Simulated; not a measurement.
`[NH2][Ti]([F])([F])[F]` + `CCO` → `CC[O][Ti]([F])([F])[F]` + NH₃  (ligand exchange at a Ti–N bond)

Calculated with an electronic-structure code (gas phase, PBE0-D4/def2-TZVP geometries, no zero-point term in ΔE). CBS: MP2 limit from def2 TZ/QZ plus the TZ coupled-cluster correction, frozen cores. This one scheme is used for every species. DFT in def2-TZVPP. For Ti outer-core shells are correlated without core-valence functions, which leaves a few kJ/mol of doubt a bond. Scalar relativity is left out up to krypton. One conformer a species, not always the lowest.

| level | ΔE (kcal/mol) | difference from CCSD(T)/CBS |
| --- | --- | --- |
| PBE0-D4 | -18.3 | 0.5 |
| r2SCANh-D4 | -19.0 | -0.2 |
| r2SCAN0-D4 | -18.6 | 0.2 |
| r2SCAN | -19.1 | -0.3 |
| r2SCANh | -18.8 | 0.0 |
| LC-ωPBE | -18.3 | 0.5 |
| HF/def2-SVP | -20.4 | -1.6 |
| CCSD(T)/def2-SVP | -23.1 | -4.3 |
| CCSD/def2-TZVPP | -18.9 | -0.1 |
| HF/CBS(def2) | -18.6 | 0.2 |
| CCSD(T)/CBS | -18.8 | 0 |

Q: What do rigid-rotor, harmonic-oscillator terms from PBE0-D4/def2-TZVP frequencies (298.15 K, 1 bar) make of the CCSD(T)/CBS value? (An estimate is asked.)

A: The calculation gave: ΔZPE = +0.2 kcal/mol, ΔH = -18.1 kcal/mol, ΔS = -6 J/(mol·K), ΔG = -17.6 kcal/mol. Modes under 50 cm⁻¹ make the entropy rough.

Largest T1 diagnostic among the species: 0.024, so the coupled-cluster value is less sure than usual.

Leaving LDA and LC-ωPBE aside and taking each functional with its dispersion term where it has one, the values, not all of them listed here, spread over 1.8 kcal/mol, from B97M-V to ωB97M-V. At CCSD(T), def2-SVP lies −4.3 kcal/mol from the extrapolated value and def2-TZVPP −0.8 kcal/mol. From r2SCAN to r2SCAN0 (25 % exact exchange), in def2-TZVPP and without D4, ΔE moves by +0.8 kcal/mol.

CCSD(T)/CBS has its own doubt, a few kJ/mol and more with outer-core shells, so smaller differences from it don't rank the levels.

Wall-clock times of runs on species here (4 to 12 atoms): PBE0-D4/def2-TZVPP single point (4 runs), 0.46 to 2.6 s each on 2 to 4 threads, plus one NVIDIA H100 GPU for one of the runs; PBE0-D4/def2-TZVP vibrational analysis (4 runs), 7.5 s to 2.6 min each on 2 to 4 threads, plus one NVIDIA H100 GPU for one of the runs. The processor was AMD EPYC 7R13 (where recorded). Some hosts and some GPUs were shared, so the times are rough. The program was a development build.
